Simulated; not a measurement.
`FC[S][AlH][F]` + `NC=O` → `O=CNCF` + `[F][AlH][SH]`  (substitution at a C–S bond)

Gas-phase electronic energies from the program, PBE0-D4/def2-TZVP geometries. CCSD(T)/CBS is the MP2 limit (def2-TZVPP, def2-QZVPP) plus CCSD(T) − MP2 in def2-TZVPP, frozen cores. This one scheme is used for every species. DFT in def2-TZVPP. Each species was taken in one conformer, which may not be the lowest. Close contacts that the SMILES don't draw, and that count in the energies: Al···F 1.96 Å in `FC[S][AlH][F]`.

`FC[S][AlH][F]`:

```xyz
8

F    -0.708    0.803    0.069
C     0.085    0.516   -1.148
S     1.288   -0.711   -0.678
Al    0.058   -0.607    1.201
F    -1.203   -1.667    1.315
H     0.511    1.480   -1.418
H    -0.658    0.174   -1.864
H     0.627    0.013    2.523
```

`NC=O`:

Cartesian coordinates in Å:
```
N 0.408 -0.555 0.063
C -0.393 0.526 -0.059
O -1.596 0.507 0.025
H -0.003 -1.457 0.236
H 1.405 -0.476 -0.017
H 0.179 1.454 -0.247
```

`O=CNCF`:

Cartesian coordinates in Å:
```
O 1.974 0.291 0.070
C 0.980 0.944 -0.109
N -0.286 0.439 -0.187
C -0.577 -0.922 0.062
F -0.959 -1.121 1.377
H 0.998 2.040 -0.254
H -1.048 1.091 -0.270
H 0.324 -1.507 -0.122
H -1.406 -1.255 -0.565
```

`[F][AlH][SH]`:

```xyz
5

F     0.596    1.167   -1.689
Al    0.203    0.518   -0.229
S    -0.496   -1.535   -0.245
H     0.347    1.383    1.073
H    -0.650   -1.533    1.091
```

| level | ΔE (kJ/mol) |
| --- | --- |
| LDA (SPW92) | -2.4 |
| r2SCAN0-D4 | 0.6 |
| ωB97M-V | 4.2 |
| revPBE | -4.0 |
| BHLYP | -6.9 |
| SCS-MP2/def2-TZVPP | -0.9 |
| MP2/def2-QZVPP | 4.6 |
| CCSD/CBS(def2) | 0.3 |

Task: What does CCSD(T)/CBS give? (An estimate is asked.)

Result: the program gave: +3.2 kJ/mol. The listed levels differ from it by -5.6, -2.6, 1.0, -7.2, -10.1, -4.1, 1.4, -2.9 kJ/mol.

Task: What do rigid-rotor, harmonic-oscillator terms from PBE0-D4/def2-TZVP frequencies (298.15 K, 1 bar) make of the CCSD(T)/CBS value? (Best estimate.)

Result: The calculation gave: ΔZPE = -2.0 kJ/mol, ΔH = +0.4 kJ/mol, ΔS = 3 J/(mol·K), ΔG = -0.5 kJ/mol.

Largest T1 diagnostic among the species: 0.016.

At CCSD(T), def2-SVP lies −11.2 kJ/mol from the extrapolated value and def2-TZVPP −5.0 kJ/mol. In def2-TZVPP, CCSD(T) changes the Hartree–Fock value by +13.0 kJ/mol (the triples alone add +2.9 kJ/mol) and MP2 changes it by +16.0 kJ/mol. The D4 term adds +3.1 kJ/mol with B3LYP and +1.5 kJ/mol with PBE0; it sums over pairs of atoms, weighted by their polarisabilities, and B3LYP, whose exchange is more repulsive, gets the larger term.

B3LYP here is the variant with VWN-RPA as its local correlation; programs differ in this.

CCSD(T)/CBS has its own doubt, a few kJ/mol and more with outer-core shells, so smaller differences from it don't rank the levels.

Wall-clock times of runs on species here (5 to 9 atoms): PBE0-D4/def2-TZVPP single point (4 runs), 0.3 to 4.7 s each on 2 to 4 threads; r2SCAN0-D4/def2-TZVPP single point (4 runs), 0.5 to 8 s each on 2 to 4 threads; wB97M-V/def2-TZVPP single point (4 runs), 0.9 to 17 s each on 2 to 4 threads; MP2/def2-QZVPP single point (2 runs), 20 to 26 s each on 2 threads; CCSD(T)/def2-TZVPP single point (4 runs), 1.8 s to 2.5 min each on 2 to 4 threads; CCSD(T)/def2-QZVPP single point, 4.3 min on 2 threads. They ran on various AMD EPYC and Arm Neoverse processors (where recorded). Some hosts were shared, and the program was a development build.
